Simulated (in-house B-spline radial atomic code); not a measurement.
Successive ionisation energies of copernicium; each step leads to the configuration of the next row (after the last: [Kr] 4d10 4f14 5s2 5p1/2(2) 5p3/2(2)). Dirac energy differences include first-order Breit, QED and recoil terms. NIST's values go from ground level to ground level; the uncertainty of those that are theory runs from under 0.1 % in few-electron ions to several per cent in heavy many-electron ones. Computed with a radial B-spline atomic code at the basis-set limit: Dirac-Hartree-Fock, jj configuration that fills j = l - 1/2 first, finite nuclei.

For ions that NIST doesn't list, the configuration is carried over from the isoelectronic series.

A number in brackets counts the electrons of a j subshell.

```tsv
ion	configuration	ionisation energy (eV)	highest orbital	largest mean radius (bohr)
Cn41+	[Xe] 4f14 5d3/2(3)	1535.1	5d3/2	0.50824
Cn42+	[Xe] 4f14 5d3/2(2)	1580.0	5d3/2	0.50538
Cn43+	[Xe] 4f14 5d3/2(1)	?	?	?
Cn44+	[Xe] 4f14	?	?	?
Cn45+	[Kr] 4d10 4f14 5s2 5p1/2(2) 5p3/2(3)	1886.0	5p3/2	0.48972
```

Task: Fill in the row of Cn43+.

Result: ionisation energy (eV): 1625.3; highest orbital: 5d3/2; largest mean radius (bohr): 0.50257.

Task: Fill in the row of Cn44+.

Result: ionisation energy (eV): 1839.4; highest orbital: 5p3/2; largest mean radius (bohr): 0.49222.

Run times: 6 timed runs behind this needed 0.72 to 1 s of wall time each (median 0.98 s), on one thread (processor not recorded).
